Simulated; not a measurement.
Reactions of C3H4F2Ge, SMILES `C#[C][Ge]([CH3])([F])[F]`.

Isolated molecules relaxed with PBE0-D4/def2-TZVP; ΔE leaves out vibrations. CCSD(T)/CBS adds triple-zeta CCSD(T) − MP2 to the extrapolated MP2 energy (def2 sets, frozen cores). This one scheme is used for every species. Functionals use def2-TZVPP. Triplets are unrestricted, without spin–orbit coupling. For Ga, Ge outer-core shells are correlated without core-valence functions, which leaves a few kJ/mol of doubt a bond. Scalar relativity is left out up to krypton. Each species was taken in one conformer, which may not be the lowest.

| reaction | PBE0-D4 (kJ/mol) | MP2/CBS(def2) (kJ/mol) | RPA@PBE/def2-TZVPP (kJ/mol) | LDA (SPW92) (kJ/mol) | CCSD(T)/CBS(def2) (kJ/mol) |
| --- | --- | --- | --- | --- | --- |
| `C#[C][Ge]([CH3])([F])[F]` + HCl → `[CH3][Ge]([F])([F])[Cl]` + `C#C` | -62 | -58 | -47 | -60 | -57 |
| `C#[C][Ge]([CH3])([F])[F]` + `[CH3][GeH]([SH])[Cl]` → `C#[C][Ge]([F])([F])[Cl]` + `[CH3][GeH]([CH3])[SH]` | 33 | 34 | 29 | 34 | 34 |
| `C#[C][Ge]([CH3])([F])[F]` + BH₃ → `BC#C` + `[CH3][GeH]([F])[F]` | -50 | -36 | -28 | -67 | -38 |
| `C#[C][Ge]([CH3])([F])[F]` + `C[S][Ga]([F])[F]` → `C[S][Ge]([CH3])([F])[F]` + `C#[C][Ga]([F])[F]` | 18 | 17 | 18 | 19 | 18 |
| `C#[C][Ge]([CH3])([F])[F]` + `C#C` → `C#[C][Ge]([F])([F])[C]#C` + CH₄ | -11 | -13 | -18 | -7 | -11 |
| `C#[C][Ge]([CH3])([F])[F]` → `[F][Ge][F]` + `C#CC` | 74 | 90 | 89 | 72 | 81 |
| `C#[C][Ge]([CH3])([F])[F]` + `N#CB(F)F` → `[CH3][Ge]([F])([F])[C]#N` + `C#CB(F)F` | -6 | -3 | -3 | -7 | -4 |
| `C#[C][Ge]([CH3])([F])[F]` + CH₃OH → `C#[C][Ge]([F])([F])[O]C` + CH₄ | -37 | -42 | -45 | -35 | -42 |
| `C#[C][Ge]([CH3])([F])[F]` + H₂ → `C#[C][GeH]([CH3])[F]` + H–F | 51 | 55 | 56 | 49 | 53 |
| `C#[C][Ge]([CH3])([F])[F]` → `C#[C][GeH]([F])[F]` + `[CH2]` (triplet) | 484 | 504 | 468 | 555 | 489 |

Largest T1 diagnostic: 0.015, for `[F][Ge][F]`.

Wall-clock times of runs on species here (2 to 12 atoms): PBE0-D4/def2-TZVPP single point (27 runs), 0.05 to 20 s each on 2 to 4 threads, plus one NVIDIA H100 GPU for 2 of the runs; PBE0-D4/def2-TZVP vibrational analysis (26 runs), 0.15 s to 3.1 min each on 2 to 4 threads, plus one NVIDIA H100 GPU for 3 of the runs. They ran on various AMD EPYC, Arm Neoverse and Intel Xeon processors (where recorded). Some hosts and some GPUs were shared, and the program was a development build.
